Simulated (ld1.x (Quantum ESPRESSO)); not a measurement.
**Pseudopotential generation for Tm (Z = 69): PAW, BLYP, scalar-relativistic.**

```
Element                 : thulium (Tm)
Generator               : ld1.x (Quantum ESPRESSO) 7.5
Type                    : PAW
Functional              : BLYP
Relativity              : scalar-relativistic
Frozen core             : [Kr] 4d10
Valence charge          : 23
Reference configuration : 4f12.5 5s2 5p6 5d0.5 6s2 6p0
Partial waves           : 5s (bound): rcut 1.80, rcutus 1.95 bohr; 6s (bound): rcut 1.80, rcutus 1.95 bohr; 5p (bound): rcut 2.25, rcutus 3.15 bohr; 6p (bound, empty): rcut 2.25, rcutus 3.15 bohr; 5d (bound): rcut 2.40, rcutus 3.05 bohr; 5d channel at 0.35 Ry: rcut 2.40, rcutus 3.05 bohr; 4f (bound): rcut 0.85, rcutus 1.05 bohr; 4f channel at 1.15 Ry: rcut 0.85, rcutus 1.05 bohr
Local potential         : all-electron potential smoothed inside 2.40 bohr (lloc = -1)
Core correction         : Bessel-smoothed model core inside 0.55 bohr
Augmentation charge     : PSQ, inside the norm-conserving radii
```

All-electron outer shells of the reference configuration (BLYP, scalar-relativistic, ld1.x):

| shell | level (eV) | outermost node (bohr) | outermost maximum (bohr) |
| --- | --- | --- | --- |
| 4p | -329.65 | 0.26 | 0.49 |
| 4d | -174.92 | 0.24 | 0.50 |
| 5s | -55.36 | 0.59 | 1.08 |
| 5p | -28.50 | 0.63 | 1.24 |
| 4f | -6.03 | – | 0.49 |
| 6s | -4.12 | 1.48 | 3.17 |
| 5d | -1.29 | 0.71 | 2.00 |
| 6p | -1.14 | 1.81 | 4.61 |

Q: Is the overlap operator S = 1 + Σ q|β⟩⟨β| positive definite (Bessel basis up to 400 Ry)?

A: No: its lowest eigenvalue is -4480.091, in the s channel, so the generalised eigenproblem breaks down once the basis is large enough.

Its largest configuration-test error is -68 meV (4f13 5s2 5p6 5d0 6s0 6p0). Test run stopped at test 5 of 7 (problems with find_qi), 1 before it not solved. Not counted: 4f13 5s2 5p6 5d0 6s2 6p0 (solver errors, printed error -5703 eV).

The ghost test of this file was not conclusive. Its overlap operator is not positive definite in a basis up to 400 Ry (lowest eigenvalue s -4480.09), so the file is unfit for use: the generalised eigenproblem breaks down once the basis is large enough, and its test numbers describe a broken file.

Run time: the run behind this needed 3.8 s of wall time on one thread (processor not recorded).
